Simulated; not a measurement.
The numbers below are computed, except where a source is named.
Fractional charge and spin in the 6p shell of francium: the spin-up occupation runs from 2 to 3 and the spin-down occupation from 1 to 2; the fullest corner is Fr2+, [Hg] 6p(up 3, down 2). Level of theory: scalar-relativistic Kohn-Sham, PBE, spin-polarised, spherical densities, finite nucleus; Fermi nuclear charge, rms radius of each element as measured or else 0.836 A^(1/3) + 0.57 fm (a radial shooting solver on a logarithmic mesh with Libxc functionals). Energy (eV) minus the two flat planes that join the four corners (they meet along the diagonal where the two added fractions sum to one electron); zero is where a piecewise linear energy would lie.

down \ up,2,2.25,2.5,2.75,3
1,0.000,-0.961,-1.278,-0.956,0.000
1.25,-0.942,-1.211,-0.843,0.155,-0.890
1.5,-1.253,-0.837,0.206,-0.796,-1.183
1.75,-0.937,0.155,-0.803,-1.147,-0.884
2,0.000,-0.909,-1.208,-0.903,0.000

Corners above the fullest one (they belong to Fr3+ and the next ion): (up 3, down 1) 31.117 eV, (up 2, down 2) 31.941 eV, (up 2, down 1) 73.735 eV. With half an added electron in each spin the energy lies 0.206 eV from the planes, and with half an added electron in spin up alone -1.278 eV. The planes are only a guide here: the flat-plane condition holds for ground states with one frontier orbital, while this shell is degenerate and averaged over m.

Run times: 25 timed runs behind this took 0.37 to 0.39 s of wall time each (median 0.39 s), on one thread (processor not recorded).
